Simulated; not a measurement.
Start from `CC1CB1F` and change one atom or group to get `OC1CB1F`.

PBE0-D4/def2-TZVP geometries, multiplicity 1. Each molecule was computed in one conformer, which needn't be the lowest.

```tsv
property	`CC1CB1F`
LUMO energy (PBE/def2-TZVPP) / eV	-1.55
HOMO–LUMO gap (PBE/def2-TZVPP) / eV	4.28
LUMO energy (B3LYP/def2-TZVPP) / eV	-0.76
size of the dipole moment (B3LYP/def2-TZVPP) / D	1.13
HOMO energy (B3LYP/def2-TZVPP) / eV	-7.00
size of the dipole moment (PBE/def2-TZVPP) / D	1.08
```

**Question.** What does the change do to each property? (An estimate is asked.)

**Answer.** The program gave:
| property | `OC1CB1F` | shift |
| --- | --- | --- |
| LUMO energy (PBE/def2-TZVPP) / eV | -1.92 | -0.37 |
| HOMO–LUMO gap (PBE/def2-TZVPP) / eV | 3.70 | -0.58 |
| LUMO energy (B3LYP/def2-TZVPP) / eV | -1.15 | -0.39 |
| size of the dipole moment (B3LYP/def2-TZVPP) / D | 0.85 | -0.28 |
| HOMO energy (B3LYP/def2-TZVPP) / eV | -6.88 | 0.12 |
| size of the dipole moment (PBE/def2-TZVPP) / D | 0.76 | -0.32 |

With PBE0 the HOMO rises by 0.11 eV and the LUMO falls by 0.38 eV, so the gap narrows by about 0.49 eV. PBE moves the HOMO by 0.20 eV and ωB97M-V by 0.08 eV. Dipoles are sizes alone; their direction can turn.

B3LYP here is the variant with VWN-RPA as its local correlation; programs differ in this.

Positive LUMOs are unbound, so they and the gaps depend on the basis.

Wall-clock times of runs on species here (9 to 11 atoms): PBE0-D4/def2-TZVPP single point (2 runs), 2 to 3.4 s each on 2 to 4 threads; wB97M-V/def2-TZVPP single point (2 runs), 8 to 14 s each on 2 to 4 threads; PBE0-D4/def2-TZVP relaxation (2 runs), 20 to 40 s each on 2 to 4 threads; PBE0-D4/def2-TZVP vibrational analysis, 2.4 min on 2 threads. They ran on Arm Neoverse V1 or Arm Neoverse V2. The hosts were shared, and the program was a development build.
